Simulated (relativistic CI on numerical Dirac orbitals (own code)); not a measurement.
**What each ingredient does to the levels of Pa³⁴⁺**

Base calculation: Dirac-Coulomb-Breit CI, separate exchange-only KLI orbitals for each configuration, a model potential for QED, unscaled Slater integrals.

Configurations in the expansion (outside the closed core [Ar] 3d10): 4s²4p⁶4d¹⁰4f¹¹, 4s²4p⁶4d¹⁰4f¹⁰5s, 4s²4p⁶4d⁹4f¹², 4s²4p⁶4d¹⁰4f⁹5s², 4s²4p⁶4d⁸4f¹³, 4s²4p⁶4d¹⁰4f¹⁰5p, 4s²4p⁵4d¹⁰4f¹², 4s²4p⁶4d¹⁰4f¹⁰5d, 4s4p⁶4d¹⁰4f¹², 4s²4p⁴4d¹⁰4f¹³, 4s²4p⁵4d⁹4f¹³, 4p⁶4d¹⁰4f¹³, 4s4p⁶4d⁹4f¹³, 4s4p⁶4d¹⁰4f¹¹5s, 4s4p⁵4d¹⁰4f¹³, 4s4p⁶4d¹⁰4f¹¹6s. Levels of other configurations are missing.

The lowest level and the first level of each name with at least 55 % of one term (blank where a level has no safe partner in the second run):

```
                  Level  Base (cm⁻¹)  Shift (cm⁻¹)
 4s²4p⁶4d¹⁰4f¹¹ ⁴I°15/2            0             0
 4s²4p⁶4d¹⁰4f¹¹ ⁴I°13/2        79772             0
  4s²4p⁶4d¹⁰4f¹¹ ²D°5/2        91880            +2
 4s²4p⁶4d¹⁰4f¹¹ ²K°15/2       133267             0
  4s²4p⁶4d¹⁰4f¹¹ ⁴G°9/2       142517            +1
  4s²4p⁶4d¹⁰4f¹¹ ²P°1/2       157600            +2
 4s²4p⁶4d¹⁰4f¹¹ ²I°13/2       164658            +1
  4s²4p⁶4d¹⁰4f¹¹ ⁴D°7/2       177533            +2
 4s²4p⁶4d¹⁰4f¹¹ ²L°17/2       180769             0
 4s²4p⁶4d¹⁰4f¹¹ ²L°15/2       259592             0
  4s²4p⁶4d¹⁰4f¹¹ ⁴D°1/2       266474            +2
  4s²4p⁶4d¹⁰4f¹¹ ²F°5/2       312659            +3
4s²4p⁶4d¹⁰4f¹⁰5s ⁶I17/2      1561582        +12106
4s²4p⁶4d¹⁰4f¹⁰5s ⁶I15/2      1644991        +12106
```

At this charge energies of transitions that change n are usually good to better than 1 %, and those within a shell (Δn = 0) to a few per cent. Terms inside the open d or f shell come out 10 to 20 % too wide with unscaled integrals.

Problem. One thing was changed in a second run, which moved the levels as shown. Which?
A. QED terms removed
B. only the first configuration
C. Breit term removed
D. configuration mixing switched off
E. P86 correlation estimate

Solution. E. P86 correlation estimate. A correlation estimate moves all levels of a configuration together before mixing; mixed levels move by a weighted share.

LS names give the leading component of a level, which can be under half, so a name can repeat, a term be missing and a line seem to break the LS rules.

Time and hardware: of two timed runs behind this, the shorter needed 1.4 s of wall time and the longer 1.5 s, on one thread (processor not recorded).
